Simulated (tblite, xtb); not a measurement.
Al2Cl4F2, singlet, geometry from GFN2-xTB (such geometries of metal compounds can be far from the true shape). Base run: GFN1-xTB in xtb.

xtb was given this input:
```
$ xtb mol.xyz --gfn 1 --json

# file mol.xyz
8

Al     1.46419259    -0.01042958     0.00597718
Al    -1.46419259     0.01042958    -0.00597718
F      0.00824385     1.15836067     0.00177834
Cl     2.17412559    -0.01837223     1.88856022
Cl     2.18951229    -0.01271037    -1.87074682
F     -0.00824385    -1.15836067    -0.00177834
Cl    -2.18951229     0.01271037     1.87074682
Cl    -2.17412559     0.01837223    -1.88856022
```

Programs used: tblite, xtb; a row that names a program was run with it.

Each row names what was changed in the base input (with any setting that the change needs).

```
change                                                         ΔE vs base (mEh)  HOMO-LUMO gap (eV)  G_solv (kcal/mol)  SCF cycles
-------------------------------------------------------------  ----------------  ------------------  -----------------  ----------
base                                                                      0.000                5.50                  -           8
gbsa = water                                                             -5.789                5.54              -3.75           8
etemp = 3000                                                             -0.002                5.50                  -           8
etemp = 1000                                                              0.000                5.50                  -           8
program = tblite; method = gfn1; option = --spin-polarized                0.000                   -                  -           -
alpb = benzene                                                          -11.116                5.50              -6.98           8
program = tblite; method = gfn1; option = (--efield, 0,0,0.1)            -0.334                   -                  -           -
alpb = acetonitrile                                                     -10.444                5.51              -6.56           8
```

ALPB and GBSA are two models with their own fitted parameters for each solvent, which aren't always the measured dielectric constant.
